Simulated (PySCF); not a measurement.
A PySCF script (with the pyscf-properties extension) for the NMR shieldings of `FC[C@@H](Cl)[Ge]([F])([F])[F]`, C$_{2}$H$_{3}$ClF$_{4}$Ge, on a GFN2-xTB geometry:

```python
import basis_set_exchange as bse
import numpy as np
from pyscf import gto, dft
from pyscf.prop import nmr

atoms = """
F     1.072676    1.623407    0.388476
C     1.362242    0.294678    0.564481
C     0.514507   -0.482923   -0.420390
Cl    0.592259   -2.209499   -0.105010
Ge   -1.436561    0.119995   -0.277388
F    -2.187791   -0.485632    1.154052
F    -1.911004    1.773742   -0.290625
F    -2.379039   -0.530061   -1.568406
H     1.116083    0.042347    1.600712
H     2.431936    0.155671    0.375968
H     0.830117   -0.299055   -1.447833
"""
names = dict.fromkeys(["F", "C", "Cl", "Ge", "H"], "pcSseg-1")
basis = {el: gto.basis.parse(bse.get_basis(n, elements=[el], fmt="nwchem")) for el, n in names.items()}
mol = gto.M(atom=atoms, basis=basis, charge=0, verbose=0)
mf = dft.RKS(mol, xc="PBE0")
mf.grids.level = 2
mf.grids.alignment = dft.numint.BLKSIZE   # the property module wants whole blocks of grid points
mf.conv_tol = 1e-9
mf.kernel()

calc = nmr.RKS(mf)   # GIAO
C = mf.mo_coeff
Co = C[:, mf.mo_occ > 0]
resp = mf.gen_response(singlet=True, hermi=2)
def vind(x):   # induced exchange potential for any number of trial vectors
    d = np.einsum("pi,xij,qj->xpq", C, 2 * x.reshape(-1, C.shape[1], Co.shape[1]), Co, optimize=True)
    return np.einsum("xpq,pi,qj->xij", resp(d - d.transpose(0, 2, 1)), C, Co, optimize=True).ravel()
mo1, _ = nmr.rhf.solve_mo1(calc, with_cphf=vind)
sigma = calc.kernel(mo1)
for i, s in enumerate(sigma):   # ppm
    print("%2d %-2s %9.2f" % (i, mol.atom_pure_symbol(i), np.trace(s) / 3))
```

Task: What are the results?

Result: 
```
 0 F     397.29
 1 C     101.71
 2 C     126.28
 3 Cl    868.64
 4 Ge   1410.78
 5 F     331.75
 6 F     309.34
 7 F     318.74
 8 H      26.77
 9 H      26.55
10 H      27.18
```

These numbers come from an equivalent density-fitted implementation of the same equations, which agrees with the script to about 0.01 ppm for H and up to a few tenths of a ppm for heavy atoms, so last digits may differ.

Relativistic effects, spin–orbit coupling among them, are left out; they matter for Ge and for the light atoms bonded to it.

Size and cost of the density-fitted run: 182 basis functions, 65 s wall time on 1 thread of an Arm Neoverse N1, shared host; peak memory 0.86 GiB.
